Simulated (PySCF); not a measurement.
**Frontier levels across methods**

Species: C2H8BNO.
Structure used (PBE0-D3(BJ)/def2-SVP), in Å, numbered top down from 1:
```xyz
13
C2H8BNO angstrom
B     -0.0910   -1.1620   -0.1831
C      1.2963   -0.3046   -0.3612
O      0.8986    1.0861   -0.4098
C     -0.1838    1.2265    0.4030
N     -1.1058    0.1165    0.0455
H     -0.1490   -1.8415    0.8342
H     -0.4811   -1.7553   -1.1783
H      1.8495   -0.4983   -1.2909
H      2.0039   -0.4329    0.4799
H     -0.6469    2.2138    0.2457
H      0.0476    1.0935    1.4807
H     -1.8109   -0.0704    0.7576
H     -1.5859    0.3270   -0.8299
```

Basis pcSseg-2 throughout (PySCF), one geometry. One conformer (not necessarily the lowest) at the PBE0-D3(BJ)/def2-SVP geometry, without solvent, vibrations or thermal averaging.

**Question.** How do the orbital energies, the gap and the dipole change with the method?

**Answer.** 
| method | kind | HOMO (eV) | LUMO (eV) | gap (eV) | μ (D) | SCF cycles |
| --- | --- | --- | --- | --- | --- | --- |
| BLYP | GGA | -5.81 | -0.93 | 4.88 | 4.22 | 16 |
| OPBE | GGA | -5.82 | -0.81 | 5.02 | 4.23 | 16 |
| PBE | GGA | -5.88 | -0.90 | 4.98 | 4.23 | 16 |
| B97-D | GGA | -5.90 | -0.75 | 5.15 | 4.22 | 15 |
| LDA | LDA | -5.97 | -0.98 | 4.98 | 4.25 | 15 |
| BP86 | GGA | -5.98 | -0.74 | 5.24 | 4.23 | 15 |
| KT2 | GGA | -6.02 | -0.85 | 5.16 | 4.13 | 16 |
| KT3 | GGA | -6.04 | -1.08 | 4.97 | 4.15 | 16 |
| B97-2 | global hybrid | -7.05 | -0.11 | 6.95 | 4.28 | 14 |
| B3LYP | global hybrid | -7.11 | -0.47 | 6.65 | 4.28 | 13 |
| PBE0 | global hybrid | -7.31 | -0.14 | 7.17 | 4.29 | 13 |
| mPW1PW91 | global hybrid | -7.34 | -0.17 | 7.18 | 4.30 | 13 |
| BHandHLYP | global hybrid | -8.71 | 0.38 | 9.09 | 4.33 | 12 |
| CAM-B3LYP | range-separated hybrid | -8.76 | 0.52 | 9.28 | 4.32 | 13 |
| wB97X-D | range-separated hybrid | -9.21 | 1.60 | 10.81 | 4.35 | 13 |
| LC-wPBE | range-separated hybrid | -10.07 | 1.69 | 11.76 | 4.37 | 14 |
| HF | Hartree–Fock | -10.86 | 2.02 | 12.88 | 4.40 | 10 |

The HOMO spans 5.05 eV, from BLYP down to HF, and the gap runs from 4.88 eV (BLYP) to 12.88 eV (HF). Over the methods BLYP (0 %), OPBE (0 %), PBE (0 %), B97-D (0 %), LDA (0 %), BP86 (0 %), KT2 (0 %), KT3 (0 %), B97-2 (21 %), B3LYP (20 %), PBE0 (25 %), mPW1PW91 (25 %), BHandHLYP (50 %), HF (100 %), a straight line through the gap against the share of exact exchange rises by 0.79 eV for each 10 % (correlation coefficient 0.999). The dipole ranges from 4.13 D (KT2) to 4.40 D (HF). This basis has no diffuse functions.

Run times: 17 timed runs behind this (inputs of 13 atoms) took 19 to 63 s of wall time each (median 46 s), on one thread of Arm Neoverse V1. Among them: HF/pcSseg-2 NMR shielding, 19 s; mPW1PW91/pcSseg-2 NMR shielding, 33 s; wB97X-D/pcSseg-2 NMR shielding, 43 s; PBE/pcSseg-2 NMR shielding, 56 s; KT2/pcSseg-2 NMR shielding, 57 s; LC-wPBE/pcSseg-2 NMR shielding, 63 s. Each time covers all that its run computed. The hosts were shared, so the times are rough.
